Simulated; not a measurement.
The numbers below are computed, except where a source is named.
Species: N2+. Configuration: [He] 2s2 3p1 (not the ground configuration). Code: a radial shooting solver on a logarithmic mesh with Libxc functionals. Model: non-relativistic Kohn-Sham, RPBE, spin-polarised, spherical densities, point nucleus; open shells are filled with parallel spins first.

Radial electron density D(r) = 4 pi r^2 rho(r):

r (bohr),D(r) (e/bohr),spin D(r)
0.01014,0.2382,0.0000119
0.01279,0.3650,0.0000186
0.01613,0.5539,0.0000290
0.02034,0.8304,0.0000455
0.02565,1.226,0.0000722
0.03235,1.775,0.000117
0.0408,2.508,0.000195
0.05145,3.437,0.000339
0.06489,4.533,0.000618
0.08183,5.696,0.00118
0.1032,6.736,0.00231
0.1301,7.384,0.00458
0.1641,7.358,0.00897
0.207,6.508,0.0170
0.261,4.976,0.0305
0.3292,3.242,0.0506
0.4151,1.939,0.0760
0.5236,1.463,0.101
0.6603,1.695,0.110
0.8327,2.048,0.0861
1.042,1.955,0.0349
1.314,1.354,-0.000894
1.657,0.7004,0.0448
2.089,0.3974,0.187
2.635,0.4001,0.359
3.323,0.3792,0.375
4.191,0.2148,0.215
5.285,0.07053,0.0705
6.665,0.01223,0.0122
8.405,0.0008811,0.000881

D(r) has 3 maxima, at r = 0.146, 0.902, 2.90 bohr, and minima at 0.532, 2.28 bohr, inside which lie 2.08, 4.13 electrons.

The calculation behind this took 0.1 s (wall time) on one thread (processor not recorded).
